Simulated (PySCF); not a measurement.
How methods differ on the excitation energy of Md

Md [Rn] 5f13 7s2 (2F) → Md [Rn] 5f13 7s1 7p1 (high-spin determinant), as a difference of total energies. Calculation: PySCF 2.14, in cc-pVDZ-X2C (9s8p6d4f1g, 100 functions); scalar relativity by spin-free X2C-1e. Correlated levels: valence: [Xe] 4f14 5d10 frozen; valence and next inner shell: [Kr] 4d10 4f14 frozen. The calculations carry no spin-orbit coupling.

| method | excitation energy (eV) |
| --- | --- |
| UHF | 1.769 |
| LDA | 2.883 |
| PBE | 2.657 |
| PBE0 | 2.517 |
| r2SCAN | 2.408 |
| MP2 (valence) | 2.823 |
| SCS-MP2 (valence) | 2.809 |
| MP2 (valence and next inner shell) | 2.832 |
| SCS-MP2 (valence and next inner shell) | 2.815 |

Problem. How much does correlation contribute at MP2 (valence and next inner shell)?

Solution. 2.832 − (1.769) = 1.063 eV, measured against UHF.

A first-order spin-orbit estimate (lowest level to lowest level, LS coupling) adds 0.187 eV.

The basis was made for the ground configuration and has no added diffuse functions, so the excitation energy can come out too high.

One determinant can mix LS terms or lose the atom's symmetry, so its energy needn't be that of a pure term.
